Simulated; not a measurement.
Reactions of C2H6FISi (`CC[SiH](F)I`).

Computed with an electronic-structure code on PBE0-D4/def2-TZVP structures; ΔE is electronic, products minus reactants. CCSD(T)/CBS is the MP2 limit (def2-TZVPP, def2-QZVPP) plus CCSD(T) − MP2 in def2-TZVPP, frozen cores. This one scheme is used for every species. Functionals use def2-TZVPP. def2 core potentials past Kr. For Br, Ge, I outer-core shells are correlated without core-valence functions, which leaves a few kJ/mol of doubt a bond. Scalar relativity is left out up to krypton. Each species was taken in one conformer, which may not be the lowest.

```json
{"reaction": "`CC[SiH](F)I` + HCl → `F[SiH](Cl)I` + `CC`", "PBE0-D4 (kJ/mol)": "-92", "PBE-D4 (kJ/mol)": "-91", "ωB97M-V (kJ/mol)": "-92", "HF/CBS(def2) (kJ/mol)": "-105"}
{"reaction": "`CC[SiH](F)I` + H₂O → `O[SiH](F)I` + `CC`", "PBE0-D4 (kJ/mol)": "-102", "PBE-D4 (kJ/mol)": "-100", "ωB97M-V (kJ/mol)": "-108", "HF/CBS(def2) (kJ/mol)": "-131"}
{"reaction": "`CC[SiH](F)I` + `CCO` → `F[SiH2]I` + `CCC(C)O`", "PBE0-D4 (kJ/mol)": "36", "PBE-D4 (kJ/mol)": "37", "ωB97M-V (kJ/mol)": "34", "HF/CBS(def2) (kJ/mol)": "29"}
{"reaction": "`CC[SiH](F)I` + `[AlH2][GeH3]` → `CC[SiH](F)[AlH2]` + `[GeH3][I]`", "PBE0-D4 (kJ/mol)": "51", "PBE-D4 (kJ/mol)": "51", "ωB97M-V (kJ/mol)": "57", "HF/CBS(def2) (kJ/mol)": "40"}
{"reaction": "`CC[SiH](F)I` → `C[SiH](I)CF`", "PBE0-D4 (kJ/mol)": "187", "PBE-D4 (kJ/mol)": "180", "ωB97M-V (kJ/mol)": "191", "HF/CBS(def2) (kJ/mol)": "199"}
{"reaction": "`CC[SiH](F)I` + H₂S → `F[SiH](S)I` + `CC`", "PBE0-D4 (kJ/mol)": "-59", "PBE-D4 (kJ/mol)": "-60", "ωB97M-V (kJ/mol)": "-55", "HF/CBS(def2) (kJ/mol)": "-58"}
{"reaction": "`CC[SiH](F)I` + `NCN` → `CCNCN` + `F[SiH2]I`", "PBE0-D4 (kJ/mol)": "75", "PBE-D4 (kJ/mol)": "75", "ωB97M-V (kJ/mol)": "76", "HF/CBS(def2) (kJ/mol)": "62"}
{"reaction": "`CC[SiH](F)I` + H₂O → `CC[SiH](O)F` + HI", "PBE0-D4 (kJ/mol)": "-11", "PBE-D4 (kJ/mol)": "-10", "ωB97M-V (kJ/mol)": "-22", "HF/CBS(def2) (kJ/mol)": "-37"}
{"reaction": "`CC[SiH](F)I` + H₂ → `CC[SiH2]I` + H–F", "PBE0-D4 (kJ/mol)": "113", "PBE-D4 (kJ/mol)": "116", "ωB97M-V (kJ/mol)": "124", "HF/CBS(def2) (kJ/mol)": "117"}
{"reaction": "`CC[SiH](F)I` + HBr → `CC[SiH](F)Br` + HI", "PBE0-D4 (kJ/mol)": "-9", "PBE-D4 (kJ/mol)": "-8", "ωB97M-V (kJ/mol)": "-13", "HF/CBS(def2) (kJ/mol)": "-18"}
```

Q: Give the CCSD(T)/CBS values in the same order. (Best estimate.)

A: The calculation gave: -91, -104, 32, 57, 198, -55, 75, -14, 119, -9 kJ/mol.

Largest T1 diagnostic: 0.012, for `[AlH2][GeH3]`.

Wall times of runs on species here (2 to 15 atoms): PBE-D4/def2-TZVPP single point (24 runs), 0.1 to 5.5 s each on 2 to 4 threads; CCSD(T)/def2-QZVPP single point (8 runs), 0.15 s to 4.8 min each on 2 threads; B97M-V/def2-TZVPP single point (18 runs), 0.15 to 11 s each on 2 to 4 threads; CCSD(T)/def2-TZVPP single point (24 runs), 0.1 s to 14 min each on 2 to 4 threads, plus one NVIDIA H100 GPU for 3 of the runs; PBE0-D4/def2-TZVP relaxation (24 runs), 0.15 to 45 s each on 2 to 4 threads, plus one NVIDIA H100 GPU for 3 of the runs; PBE0-D4/def2-TZVP vibrational analysis (18 runs), 0.15 s to 2.9 min each on 2 to 4 threads. They ran on various AMD EPYC, Arm Neoverse and Intel Xeon processors (where recorded). Some hosts and some GPUs were shared with other jobs. The program was a development build.
